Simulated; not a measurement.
Reactions of `BB[SiH](O)C=N`.

Program: an electronic-structure code. Geometries: PBE0-D4/def2-TZVP. ΔE: electronic, gas phase. CCSD(T)/CBS adds triple-zeta CCSD(T) − MP2 to the extrapolated MP2 energy (def2 sets, frozen cores). This one scheme is used for every species. Elements past krypton have def2 core potentials. For Br, Ge, I outer-core shells are correlated without core-valence functions, which leaves a few kJ/mol of doubt a bond. Scalar relativity is left out up to krypton. One conformer a species, not always the lowest. Close contacts that the SMILES don't draw, and that count in the energies: H···B 1.34 Å in `BB[SiH2]O`.

(1) Order these by ΔE at CCSD(T)/CBS, lowest first. (Estimate.)
A. `BB[SiH](O)C=N` + NH₃ → `BBN` + `N=C[SiH2]O`
B. `BB[SiH](O)C=N` + `C[SiH3]` → `BB[SiH2]O` + `C[SiH2]C=N`
C. `BB[SiH](O)C=N` + `BC` → `BCC=N` + `BB[SiH2]O`
D. `BB[SiH](O)C=N` + HBr → `BBBr` + `N=C[SiH2]O`
E. `BB[SiH](O)C=N` + HI → `N=CI` + `BB[SiH2]O`
F. `BB[SiH](O)C=N` + GeH₄ → `B[BH][GeH3]` + `N=C[SiH2]O`

Largest T1 diagnostic: 0.014, for `BB[SiH](O)C=N`.

Results:

(1) A (-126.6 kJ/mol), D (-91.7 kJ/mol), F (-11.2 kJ/mol), B (-1.9 kJ/mol), C (+7.5 kJ/mol), E (+21.8 kJ/mol).

Wall times of runs on species here (2 to 13 atoms): PBE0-D4/def2-TZVP relaxation (15 runs), 2 to 77 s each; PBE0-D4/def2-TZVP vibrational analysis (14 runs), 3.5 s to 3 min each. They ran on 2 to 4 threads of various AMD EPYC and Arm Neoverse processors (where recorded). Some hosts were shared with other jobs. The program was a development build.
